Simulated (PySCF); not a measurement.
Molecule: SMILES C#CC(Br)=C=O, C$_{4}$HBrO.

Numbering as in the mapped SMILES `[CH:1]#[C:2][C:3]([Br:4])=[C:5]=[O:6]`; H(Xn) means a hydrogen on atom n.

Geometry PBE0-D3(BJ)/def2-SVP throughout; GIAO in PySCF 2.14.0 with density-fitted response routines, gas phase, one conformer, non-relativistic; equivalent atoms averaged; functional PBE0.

(1) How do the shifts δ (against TMS, HBr, H2O at the same level) depend on the basis set? (ppm; last column core-seconds on 1 thread of an Arm Neoverse V1, shared host)

(2) Which nucleus moves most, in ppm?

(3) Taking the largest basis, pcSseg-2 (257 functions), as the yardstick, rank the others by their worst heavy-atom deviation.

Answers

(1) 
```
  basis set  functions     C5     C1    C3    C2    Br4     O6  H(C1)  core-s
     STO-3G         44  156.7   90.4  55.4  54.0  102.5  334.1   4.15     3.3
   pcSseg-0         72  222.3  114.6  45.2  74.5  268.8  465.9   4.30     5.2
      6-31G         74  201.8  101.1  45.2  65.0  242.9  411.1   4.36     6.5
    cc-pVDZ        102  199.2  103.0  45.3  65.6  298.2  400.4   4.15     9.5
     6-31G*        104  193.4   99.6  41.1  61.0  266.3  377.0   4.08     9.1
   def2-SVP        107  197.6  101.7  38.6  65.8  310.8  398.3   4.01     8.6
   pcSseg-1        131  212.3  111.1  42.0  70.7  372.3  433.8   4.44      18
aug-cc-pVDZ        160  202.2  100.4  44.1  65.5  345.9  390.9   4.31      15
    cc-pVTZ        207  207.2  106.7  42.4  70.3  349.5  412.8   4.12      22
  def2-TZVP        209  208.8  106.7  42.4  71.1  356.8  412.5   4.17      25
   pcSseg-2        257  214.6  111.2  44.1  73.5  388.4  418.5   4.18      27
```

(2) Br4 (bromine bonded to C): from 102.5 ppm with STO-3G to 388.4 ppm with pcSseg-2. The smallest spread is 0.43 ppm, at H(C1). Proton shifts span only some 12 ppm, so a few tenths of a ppm matter as much there as several ppm in carbon.

(3) pcSseg-1 16.0 ppm (131 functions), def2-TZVP 31.6 ppm (209 functions), cc-pVTZ 38.9 ppm (207 functions), aug-cc-pVDZ 42.5 ppm (160 functions), def2-SVP 77.5 ppm (107 functions), cc-pVDZ 90.1 ppm (102 functions), pcSseg-0 119.6 ppm (72 functions), 6-31G* 122.0 ppm (104 functions), 6-31G 145.5 ppm (74 functions), STO-3G 285.8 ppm (44 functions).

Relativistic effects, spin–orbit coupling among them, are left out; they matter for Br and for the light atoms bonded to it.

A small basis that lands close on one nucleus may do so by chance; judge by the trend and by all nuclei.
